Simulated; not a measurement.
Two members of one family (Series BMe2X), computed with an electronic-structure code in the gas phase. The two geometries come from different levels. Binding counts from free atoms in the multiplicity of their measured ground term, without zero-point energy. A dash marks a value that wasn't run or was left out as unsound. The structures are stationary points that may keep the symmetry of their start. Remarks come from the PBE and PBE0 runs and from stability tests at other levels; not every state was tested. HOMO above LUMO (over both spins in singlets and doublets, within one spin in higher multiplets; at PBE or PBE0), or a gap under 0.15 eV within one spin, warns that the state may not be the lowest or that an electron is smeared out.

First: BMe2(SiH3) (singlet, charge 0, PBE-D4/def2-SVP geometry).

```
atom   x (Å)   y (Å)   z (Å)
  B1   0.036  -0.030  -0.189
  C2   1.158  -0.954  -0.782
  H3   1.038  -1.210  -1.854
  H4   1.376  -1.867  -0.192
  H5   2.088  -0.336  -0.707
  C6  -0.928   0.781  -1.127
  H7  -1.781   0.077  -1.303
  H8  -0.508   0.998  -2.132
  H9  -1.378   1.698  -0.697
Si10  -0.205   0.151   1.831
 H11   0.070   1.574   2.266
 H12   0.674  -0.751   2.662
 H13  -1.639  -0.131   2.223
```

```json
{"level": "PBE-D4/def2-SVP", "HOMO (eV)": "-6.36", "LUMO (eV)": "-2.22", "gap (eV)": "4.15", "vertical triplet (eV)": "–", "binding per atom (eV)": "3.72"}
{"level": "PBE-D4/def2-TZVP", "HOMO (eV)": "-6.43", "LUMO (eV)": "-2.32", "gap (eV)": "4.11", "vertical triplet (eV)": "3.63", "binding per atom (eV)": "3.70"}
{"level": "r2SCAN-D4/def2-TZVP", "HOMO (eV)": "-6.66", "LUMO (eV)": "-2.01", "gap (eV)": "4.65", "vertical triplet (eV)": "3.62", "binding per atom (eV)": "3.68"}
{"level": "r2SCANh-D4/def2-TZVP", "HOMO (eV)": "-7.10", "LUMO (eV)": "-1.68", "gap (eV)": "5.42", "vertical triplet (eV)": "–", "binding per atom (eV)": "3.67"}
{"level": "PBE0-D4/def2-SVP", "HOMO (eV)": "-7.60", "LUMO (eV)": "-1.30", "gap (eV)": "6.31", "vertical triplet (eV)": "–", "binding per atom (eV)": "3.70"}
```

Second: BMe2(CH2SiH3) (singlet, charge 0, PBE0-D4/def2-SVP geometry).

Cartesian coordinates in Å:
```
B 0.253 0.594 -0.159
C 0.627 0.678 -1.686
H 1.701 0.562 -1.899
H 0.358 1.705 -2.005
H 0.049 -0.001 -2.331
C 1.344 0.923 0.927
H 0.962 1.071 1.949
H 1.962 1.790 0.641
H 2.046 0.067 0.958
C -1.184 0.142 0.262
Si -1.165 -1.718 0.597
H -1.527 0.606 1.202
H -1.943 0.297 -0.524
H -0.731 -2.472 -0.621
H -0.222 -2.048 1.709
H -2.529 -2.196 0.980
```

Problem. Estimate the same table for the second.

Solution. 
```tsv
level	HOMO (eV)	LUMO (eV)	gap (eV)	vertical triplet (eV)	binding per atom (eV)
PBE-D4/def2-SVP	-7.01	-1.29	5.72	–	3.89
PBE-D4/def2-TZVP	-7.10	-1.41	5.69	5.38	3.87
r2SCAN-D4/def2-TZVP	-7.37	-1.03	6.33	5.51	3.85
r2SCANh-D4/def2-TZVP	-7.85	-0.71	7.14	–	3.84
PBE0-D4/def2-SVP	-8.37	-0.35	8.03	–	3.87
```

Remarks: gap within one spin near zero at PBE or PBE0 (triplet).

Time and hardware: 21 timed runs behind this (inputs of 13 to 16 atoms) took 0.7 to 64 s of wall time each (median 2.9 s), on 2 to 4 threads of AMD EPYC 7R13 or Arm Neoverse V2. Among them: PBE-D4/def2-SVP single point (2 runs, 13 to 16 atoms), 0.7 to 1.7 s each on 2 to 4 threads; PBE0-D4/def2-SVP single point (2 runs, 13 to 16 atoms), 0.7 to 1.8 s each on 2 to 4 threads; PBE0-D4/def2-TZVP single point (2 runs, 13 to 16 atoms), 1.6 to 4.1 s each on 2 to 4 threads; r2SCANh-D4/def2-TZVP single point (2 runs, 13 to 16 atoms), 2.4 to 6 s each on 2 to 4 threads; PBE-D4/def2-SVP relaxation (13 atoms), 14 s on 4 threads; PBE0-D4/def2-SVP relaxation (16 atoms), 64 s on 2 threads. Launch command of the longest: `dft run in.yaml --threads 2 --pin off --events-out ev --progress --plain --max-ram 32768MiB --backend cpu`. This isn't a like-for-like benchmark. The hosts were shared with other jobs. The program was a development build.
